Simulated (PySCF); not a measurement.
Record of a relaxation.

CoF(CO)4, C₄CoFO₄ (singlet state).
Bonds: Co1–F2, Co1–C3, Co1–C5, Co1–C7, Co1–C9, C3–O4, C5–O6, C7–O8, C9–O10.

Computed by this run: PBE0-D3(BJ)/def2-SVP geometry optimisation, gas phase in PySCF; density fitting, grid level 1; the optimiser is geomeTRIC in internal coordinates, started from a GFN2-xTB structure with every atom displaced at random (about 0.03 Å). 14 of its 29 geometries are shown. The frame can shift and turn from step to step; on so coarse a grid that alone can change the energy by a few meV, and forces under 0.02 eV/Å are noise.

Step 0: E = -52641.6827 eV, largest atomic force 2.870 eV/Å
```
atom  x, y, z in Å  |  force x, y, z in eV/Å
Co1     0.052   -0.058   -0.076   -2.332   1.375  -0.954
F2     -0.028    0.012    1.723    0.316  -0.051   1.063
C3     -0.078    0.024   -1.863    1.363  -0.573   0.333
O4      0.073    0.052   -2.985   -0.555   0.177  -0.405
C5      1.798   -0.055    0.209    1.245  -0.046   0.790
O6      2.758   -0.075    0.825   -0.133   0.012  -0.648
C7     -0.889    1.580    0.226    0.249  -0.227   0.266
O8     -1.370    2.450    0.770    0.017  -0.110  -0.328
C9     -0.880   -1.561    0.304   -0.059  -0.691   0.225
O10    -1.312   -2.445    0.872   -0.111   0.132  -0.344
```

Step 2: E = -52642.0516 eV, largest atomic force 0.378 eV/Å
```
atom  x, y, z in Å  |  force x, y, z in eV/Å
Co1     0.009   -0.013    0.038   -0.063   0.120  -0.207
F2      0.009    0.023    1.889    0.025  -0.033  -0.153
C3      0.014   -0.011   -1.745   -0.025   0.033   0.067
O4      0.018    0.019   -2.881    0.004  -0.041   0.025
C5      1.835   -0.030    0.248   -0.235  -0.048   0.214
O6      2.905   -0.054    0.621    0.108   0.026  -0.105
C7     -0.898    1.583    0.254    0.196  -0.286   0.150
O8     -1.417    2.510    0.646   -0.122   0.196  -0.049
C9     -0.925   -1.578    0.283    0.224   0.069   0.112
O10    -1.425   -2.525    0.652   -0.113  -0.035  -0.054
```

Step 4: E = -52642.0687 eV, largest atomic force 0.114 eV/Å
```
atom  x, y, z in Å  |  force x, y, z in eV/Å
Co1     0.004   -0.003    0.058    0.106  -0.031   0.028
F2      0.026    0.005    1.904   -0.019   0.000   0.019
C3      0.008   -0.008   -1.718   -0.100   0.046  -0.012
O4      0.000    0.002   -2.854    0.038  -0.025  -0.001
C5      1.828   -0.024    0.264   -0.061  -0.029  -0.015
O6      2.921   -0.047    0.565    0.017   0.017   0.003
C7     -0.893    1.581    0.283   -0.027   0.059   0.048
O8     -1.423    2.527    0.615    0.011  -0.030  -0.045
C9     -0.915   -1.574    0.289    0.086  -0.036  -0.023
O10    -1.430   -2.536    0.599   -0.049   0.028  -0.002
```

Step 6: E = -52642.0706 eV, largest atomic force 0.079 eV/Å
```
atom  x, y, z in Å  |  force x, y, z in eV/Å
Co1     0.008   -0.002    0.072   -0.030   0.025   0.021
F2      0.024   -0.003    1.918    0.000   0.000   0.004
C3     -0.001   -0.003   -1.704    0.003  -0.002  -0.008
O4     -0.002   -0.004   -2.841   -0.003   0.003   0.000
C5      1.829   -0.024    0.267    0.022  -0.017  -0.013
O6      2.926   -0.046    0.551   -0.008   0.011   0.009
C7     -0.892    1.583    0.290    0.003   0.011   0.005
O8     -1.428    2.536    0.592   -0.003  -0.010  -0.007
C9     -0.909   -1.575    0.286    0.056  -0.052  -0.021
O10    -1.430   -2.540    0.573   -0.040   0.030   0.010
```

Step 9: E = -52642.0707 eV, largest atomic force 0.083 eV/Å
```
atom  x, y, z in Å  |  force x, y, z in eV/Å
Co1     0.012   -0.003    0.074   -0.041   0.020  -0.010
F2      0.020   -0.003    1.921    0.002  -0.001  -0.006
C3      0.007   -0.003   -1.703    0.008  -0.001   0.009
O4      0.004   -0.003   -2.839    0.001   0.000   0.001
C5      1.833   -0.022    0.280   -0.014  -0.020   0.004
O6      2.927   -0.041    0.577    0.004   0.013   0.000
C7     -0.894    1.580    0.282    0.026  -0.008  -0.003
O8     -1.437    2.533    0.568   -0.017   0.007   0.006
C9     -0.910   -1.575    0.281    0.076  -0.031  -0.011
O10    -1.439   -2.538    0.563   -0.044   0.021   0.010
```

Step 11: E = -52642.0707 eV, largest atomic force 0.079 eV/Å
```
atom  x, y, z in Å  |  force x, y, z in eV/Å
Co1     0.011   -0.003    0.073   -0.027   0.017   0.003
F2      0.016   -0.002    1.919    0.000   0.000   0.004
C3      0.012   -0.005   -1.704   -0.005   0.003  -0.002
O4      0.012   -0.004   -2.840    0.005  -0.002   0.000
C5      1.832   -0.021    0.284   -0.002  -0.019   0.002
O6      2.925   -0.039    0.585   -0.001   0.012   0.000
C7     -0.895    1.579    0.279    0.010   0.017   0.000
O8     -1.439    2.532    0.565   -0.006  -0.011  -0.001
C9     -0.910   -1.575    0.281    0.065  -0.042  -0.016
O10    -1.439   -2.537    0.564   -0.039   0.026   0.009
```

Step 13: E = -52642.0708 eV, largest atomic force 0.074 eV/Å
```
atom  x, y, z in Å  |  force x, y, z in eV/Å
Co1     0.011   -0.004    0.072   -0.025   0.018   0.010
F2      0.009    0.000    1.918    0.000  -0.001   0.003
C3      0.019   -0.006   -1.704   -0.005   0.002  -0.004
O4      0.024   -0.007   -2.841    0.005  -0.002   0.000
C5      1.830   -0.020    0.290    0.002  -0.017   0.000
O6      2.922   -0.037    0.595    0.000   0.011   0.001
C7     -0.897    1.578    0.274    0.009   0.016   0.000
O8     -1.443    2.530    0.559   -0.006  -0.011  -0.002
C9     -0.910   -1.575    0.279    0.059  -0.042  -0.016
O10    -1.440   -2.537    0.562   -0.037   0.025   0.008
```

Step 15: E = -52642.0708 eV, largest atomic force 0.073 eV/Å
```
atom  x, y, z in Å  |  force x, y, z in eV/Å
Co1     0.011   -0.004    0.072   -0.029   0.018   0.006
F2      0.009   -0.001    1.919    0.000  -0.001  -0.002
C3      0.019   -0.006   -1.704    0.000   0.000   0.001
O4      0.025   -0.008   -2.840    0.002  -0.001   0.000
C5      1.830   -0.019    0.290   -0.001  -0.017  -0.001
O6      2.922   -0.036    0.595    0.000   0.011   0.001
C7     -0.898    1.578    0.274    0.016   0.003  -0.001
O8     -1.444    2.530    0.558   -0.011  -0.001   0.001
C9     -0.910   -1.576    0.279    0.062  -0.035  -0.013
O10    -1.442   -2.536    0.561   -0.038   0.022   0.007
```

Step 17: E = -52642.0709 eV, largest atomic force 0.070 eV/Å
```
atom  x, y, z in Å  |  force x, y, z in eV/Å
Co1     0.011   -0.004    0.073   -0.028   0.016   0.000
F2      0.009   -0.001    1.920    0.000   0.000   0.000
C3      0.021   -0.007   -1.704    0.001   0.000   0.002
O4      0.029   -0.009   -2.840    0.001   0.000   0.000
C5      1.831   -0.019    0.291   -0.003  -0.016  -0.001
O6      2.923   -0.034    0.596    0.000   0.010   0.002
C7     -0.898    1.578    0.273    0.013   0.008   0.002
O8     -1.445    2.529    0.557   -0.008  -0.006  -0.001
C9     -0.911   -1.575    0.278    0.060  -0.033  -0.010
O10    -1.444   -2.535    0.560   -0.036   0.022   0.006
```

Step 19: E = -52642.0710 eV, largest atomic force 0.065 eV/Å
```
atom  x, y, z in Å  |  force x, y, z in eV/Å
Co1     0.012   -0.004    0.073   -0.026   0.015   0.001
F2      0.008   -0.002    1.919   -0.001   0.000   0.002
C3      0.024   -0.007   -1.704    0.000   0.001   0.001
O4      0.032   -0.009   -2.840    0.001   0.000   0.000
C5      1.831   -0.018    0.293   -0.001  -0.015  -0.001
O6      2.923   -0.032    0.598    0.000   0.009   0.002
C7     -0.899    1.577    0.272    0.012   0.009   0.001
O8     -1.447    2.528    0.556   -0.007  -0.006  -0.001
C9     -0.911   -1.575    0.277    0.055  -0.033  -0.009
O10    -1.448   -2.533    0.560   -0.034   0.020   0.005
```

Step 22: E = -52642.0711 eV, largest atomic force 0.054 eV/Å
```
atom  x, y, z in Å  |  force x, y, z in eV/Å
Co1     0.013   -0.005    0.072   -0.023   0.013   0.004
F2      0.006   -0.002    1.919   -0.001   0.000  -0.001
C3      0.027   -0.008   -1.704   -0.001   0.001   0.000
O4      0.036   -0.010   -2.840    0.002   0.000   0.000
C5      1.832   -0.017    0.295    0.001  -0.011   0.000
O6      2.923   -0.029    0.603   -0.001   0.007   0.002
C7     -0.899    1.575    0.271    0.011   0.006   0.000
O8     -1.450    2.525    0.553   -0.007  -0.004  -0.001
C9     -0.911   -1.575    0.276    0.046  -0.028  -0.006
O10    -1.453   -2.530    0.559   -0.028   0.017   0.003
```

Step 24: E = -52642.0712 eV, largest atomic force 0.044 eV/Å
```
atom  x, y, z in Å  |  force x, y, z in eV/Å
Co1     0.014   -0.005    0.072   -0.018   0.010   0.002
F2      0.005   -0.002    1.919   -0.001   0.000   0.000
C3      0.029   -0.009   -1.704    0.000   0.000   0.000
O4      0.039   -0.011   -2.840    0.002   0.000   0.000
C5      1.833   -0.016    0.297    0.001  -0.009   0.000
O6      2.924   -0.026    0.606    0.000   0.006   0.002
C7     -0.899    1.574    0.270    0.009   0.005   0.001
O8     -1.452    2.523    0.551   -0.006  -0.003  -0.001
C9     -0.911   -1.576    0.275    0.037  -0.022  -0.004
O10    -1.457   -2.528    0.559   -0.023   0.014   0.002
```

Step 26: E = -52642.0713 eV, largest atomic force 0.034 eV/Å
```
atom  x, y, z in Å  |  force x, y, z in eV/Å
Co1     0.014   -0.006    0.072   -0.013   0.007   0.000
F2      0.004   -0.003    1.919   -0.001   0.000   0.000
C3      0.031   -0.009   -1.704    0.000   0.000   0.000
O4      0.041   -0.011   -2.840    0.002   0.000   0.000
C5      1.834   -0.016    0.299    0.000  -0.006   0.000
O6      2.924   -0.024    0.609    0.000   0.004   0.002
C7     -0.899    1.572    0.269    0.007   0.004   0.001
O8     -1.453    2.521    0.549   -0.005  -0.003  -0.001
C9     -0.910   -1.576    0.275    0.029  -0.017  -0.002
O10    -1.461   -2.526    0.558   -0.018   0.011   0.000
```

Step 28: E = -52642.0713 eV, largest atomic force 0.025 eV/Å
```
atom  x, y, z in Å  |  force x, y, z in eV/Å
Co1     0.015   -0.006    0.072   -0.010   0.005   0.000
F2      0.004   -0.003    1.919   -0.001   0.000   0.000
C3      0.032   -0.010   -1.704    0.001   0.000   0.000
O4      0.044   -0.012   -2.840    0.002   0.000   0.000
C5      1.835   -0.015    0.300   -0.001  -0.003   0.000
O6      2.925   -0.022    0.611    0.000   0.002   0.002
C7     -0.899    1.571    0.268    0.005   0.003   0.000
O8     -1.455    2.519    0.547   -0.004  -0.002  -0.001
C9     -0.910   -1.576    0.274    0.021  -0.013  -0.001
O10    -1.465   -2.524    0.557   -0.014   0.008  -0.001
```

Task: Summarise the path.

Result: The energy falls by 37.50 kJ/mol from step 0 to step 28; nine tenths of that is first reached at step 2. It never rises by more than 0.2 meV. The largest force goes from 2.870 to 0.025 eV/Å. Among the bonds Co1–C7 changes most, from 1.912 to 1.834 Å; the atoms move by 0.202 Å rms after alignment.

The cost below is that of the whole optimisation. Hardware: one thread of an Arm Neoverse V1, no GPU, on a shared host. Cost: 6.9 min of wall time, 0.61 GiB resident at most.
